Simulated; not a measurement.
Values are calculated unless marked as measured or tabulated.
Species: N+. Configuration: 1s1 2s2 2p2 3p1 (not the ground configuration).

Code: a radial shooting solver on a logarithmic mesh with Libxc functionals. Model: non-relativistic Kohn-Sham, PBEsol, spin-polarised, spherical densities, point nucleus; open shells are filled with parallel spins first.

Energy parts (hartree):
total: -38.39384
kinetic: 38.27741
electron-nucleus: -87.68118
Hartree: 15.68690
exchange-correlation: -4.67696

Orbitals (lengths in bohr, moments of r in powers of bohr):
| orbital | occ. | eigenvalue (hartree) | <1/r> | <r^4> |
|---|---|---|---|---|
| 1s up | 1 | -17.69324 | 6.904 | 0.01067 |
| 1s down | 0 | -16.11323 | 6.768 | 0.01214 |
| 2s up | 1 | -1.79074 | 1.358 | 3.410 |
| 2s down | 1 | -1.56420 | 1.289 | 4.251 |
| 2p up | 2 | -1.39755 | 1.318 | 3.198 |
| 2p down | 0 | -1.13757 | 1.202 | 4.710 |
| 3p up | 1 | -0.27031 | 0.3396 | 471.5 |

The highest occupied level is 3p up at -7.356 eV. The configuration is held as typed, so some empty levels lie below it. The electron density at the nucleus is 122.2 e/bohr^3.

Time and hardware: the calculation behind this took 0.07 s of wall time on one thread (processor not recorded).
